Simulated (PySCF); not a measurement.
PySCF input:

```python
from pyscf import gto, scf, dft

mol = gto.M(
    atom='''
    Sr    0.29501425   -0.11245517   -0.18468336
    F    -0.86562395    1.63285047   -0.84768634
    F    -0.37999178   -1.15803974    1.62746054
    ''',
    basis='def2-tzvpd',
    ecp='def2-tzvp',
    charge=-1,
    spin=1,
    verbose=4,
)

mf = dft.UKS(mol, xc='pw6b95').density_fit(auxbasis='def2-universal-jkfit')
mf.grids.level = 3
mf.conv_tol = 1e-9
mf.max_cycle = 100
mf.max_memory = 1500
mf.kernel()
if not mf.converged:
    mf = mf.newton()
    mf.kernel(mf.make_rdm1())
for _ in range(2):
    mo, _, stable, _ = mf.stability(return_status=True)
    if stable:
        break
    mf.kernel(mf.make_rdm1(mo, mf.mo_occ))
mf.analyze()
```

Question: Predict the final energy.

Answer: -230.86876 Eh (PW6B95/def2-TZVPD).
